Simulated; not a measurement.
Cn I, 112 electrons, occupied as [Rn] 5f14 6d10 7s2 (a chosen configuration; the ground configuration is not known).

Calculated with a radial shooting solver on a logarithmic mesh with Libxc functionals: scalar-relativistic Kohn-Sham, PW91, spin-polarised, spherical densities, point nucleus.

Energy parts (eV):
part                       energy
total                 -1280926.82
kinetic                1730052.50
electron-nucleus      -3447515.13
Hartree                 455258.03
exchange-correlation    -18722.22

Orbitals (lengths in bohr, moments of r in powers of bohr):
| orbital | occ. | eigenvalue (eV) | <r^2> |
|---|---|---|---|
| 1s | 2 | -193810.7 | 0.0001383 |
| 2s | 2 | -39469.61 | 0.002015 |
| 2p | 6 | -29381.62 | 0.002131 |
| 3s | 2 | -10563.07 | 0.01317 |
| 3p | 6 | -7878.831 | 0.01601 |
| 3d | 10 | -6302.833 | 0.01369 |
| 4s | 2 | -3010.531 | 0.05892 |
| 4p | 6 | -2144.957 | 0.07544 |
| 4d | 10 | -1545.441 | 0.08142 |
| 4f | 14 | -988.7509 | 0.07363 |
| 5s | 2 | -776.6052 | 0.2274 |
| 5p | 6 | -489.6301 | 0.3088 |
| 5d | 10 | -271.6449 | 0.3970 |
| 5f | 14 | -72.4260 | 0.5857 |
| 6s | 2 | -137.5245 | 0.9474 |
| 6p | 6 | -61.0974 | 1.525 |
| 6d | 10 | -8.0775 | 3.622 |
| 7s | 2 | -9.5141 | 6.780 |

The highest occupied level is 6d at -8.078 eV. Summed over all electrons, <r^2> = 78.00 bohr^2, which gives a Langevin (diamagnetic) susceptibility term of -61.8 x 10^-6 cm^3/mol. The density falls to 0.001 e/bohr^3 at r = 4.28 bohr.

Run time: the run behind this took 0.42 s on one thread (processor not recorded).
